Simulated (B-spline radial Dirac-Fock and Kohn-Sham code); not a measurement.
# Es⁶⁺: N7-O45O45 lines in intermediate coupling

System: Es⁶⁺ in the configuration [Rn] 5f7.

The run's input, task.json:

```json
{"items": [{
  "Z": 99,
  "q": 6,
  "cfg": [[1, 0, 2], [2, 0, 2], [2, 1, 6], [3, 0, 2], [3, 1, 6], [3, 2, 10], [4, 0, 2], [4, 1, 6], [4, 2, 10], [4, 3, 14], [5, 0, 2], [5, 1, 6], [5, 2, 10], [5, 3, 7], [6, 0, 2], [6, 1, 6]],
  "A": 252,
  "rrms": 5.8505,
  "do": ["binding", "quiet", "double"]
}]}
```

Run with: `python xray_run.py task.json out`

Level of theory: Dirac-Fock ΔSCF + Breit + QED; a B-spline atomic structure program. The two-hole levels come from diagonalising the Coulomb interaction among the jj configurations; intensities are independent-particle Coulomb rates. Kinetic energies are from the vacuum level. Correlation energy is missing from these numbers. Open outer shells are spectators and are not coupled to the holes.

| kinetic energy (eV) | J | leading jj holes (weight) | leading LS term (weight) |
| --- | --- | --- | --- |
| 134.2 | 0 | O4O4 (0.98) | ¹S0 (0.55) |
| 140.4 | 2 | O4O4 (0.99) | ³F2 (0.58) |
| 151.6 | 4 | O4O5 (0.99) | ¹G4 (0.88) |
| 152.2 | 1 | O4O5 (1.00) | ³P1 (1.00) |
| 153.2 | 2 | O4O5 (0.99) | ³P2 (0.51) |
| 155.5 | 3 | O4O5 (1.00) | ³F3 (1.00) |
| 161.9 | 0 | O5O5 (0.98) | ³P0 (0.55) |
| 166.6 | 2 | O5O5 (1.00) | ¹D2 (0.49) |
| 168.8 | 4 | O5O5 (0.99) | ³F4 (0.88) |

The intensity is shared as follows: 151.6 eV 50.9 %, 168.8 eV 21.6 %, 166.6 eV 9.0 %, 155.5 eV 6.9 %, 153.2 eV 4.7 %, 134.2 eV 3.1 %, 140.4 eV 3.0 %, 161.9 eV 0.8 %, 152.2 eV 0.0 %.

The strongest line, by its leading LS label ¹G4, lies at 151.6 eV. The mean weight of the leading component is 0.99 in jj and 0.71 in LS coupling, so jj labels describe these levels better.

Run: 70 s of CPU time on 1 thread of Intel(R) Xeon(R) Platinum 8375C CPU @ 2.90GHz (shared host), peak memory 0.62 GiB.

Values without a named source are computed, but for edge energies of neutral atoms, which are taken from tables.
